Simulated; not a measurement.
The lutetium ion Lu2+, configuration [Xe] 4f14 6s1. All-electron calculation, Dirac Kohn-Sham, PBE, spin-unpolarised, spherical densities, point nucleus. Program: a radial shooting solver on a logarithmic mesh with Libxc functionals.

Unscreened Slater integrals over Kohn-Sham orbitals (hartree). Large and small components are both included. Empty in this configuration: 5d3/2.

integral            value
F0(6s1/2,6s1/2)   0.29401
F0(6s1/2,4f7/2)   0.38292
G3(6s1/2,4f7/2)  0.014712
F0(6s1/2,4f5/2)   0.38340
G3(6s1/2,4f5/2)  0.014266
F0(6s1/2,5p3/2)   0.36086
G1(6s1/2,5p3/2)  0.034019
F0(6s1/2,5d3/2)   0.33351
G2(6s1/2,5d3/2)   0.10485
F0(4f7/2,4f7/2)    1.2917
F2(4f7/2,4f7/2)   0.60404
F4(4f7/2,4f7/2)   0.37711
F6(4f7/2,4f7/2)   0.27079
F0(4f7/2,4f5/2)    1.3039
F2(4f7/2,4f5/2)   0.61045
F4(4f7/2,4f5/2)   0.38125
G2(4f7/2,4f5/2)   0.60853
G4(4f7/2,4f5/2)   0.38011
G6(4f7/2,4f5/2)   0.27300
F0(4f7/2,5p3/2)   0.77363
F2(4f7/2,5p3/2)   0.25264
G2(4f7/2,5p3/2)   0.12777
G4(4f7/2,5p3/2)  0.098546
F0(4f7/2,5d3/2)   0.54807
F2(4f7/2,5d3/2)   0.12648
G3(4f7/2,5d3/2)  0.048278
G5(4f7/2,5d3/2)  0.036207
F0(4f5/2,4f5/2)    1.3165
F2(4f5/2,4f5/2)   0.61713
F4(4f5/2,4f5/2)   0.38558
F0(4f5/2,5p3/2)   0.77641
F2(4f5/2,5p3/2)   0.24989
G2(4f5/2,5p3/2)   0.12352
G4(4f5/2,5p3/2)  0.095780
F0(4f5/2,5d3/2)   0.54916
F2(4f5/2,5d3/2)   0.12415
G1(4f5/2,5d3/2)  0.059034
G3(4f5/2,5d3/2)  0.046299
F0(5p3/2,5p3/2)   0.63838
F2(5p3/2,5p3/2)   0.34316
F0(5p3/2,5d3/2)   0.49712
F2(5p3/2,5d3/2)   0.23474
G1(5p3/2,5d3/2)   0.27661
G3(5p3/2,5d3/2)   0.16887
F0(5d3/2,5d3/2)   0.42240
F2(5d3/2,5d3/2)   0.21583

The run behind this took 0.23 s (wall time) on one thread (processor not recorded).
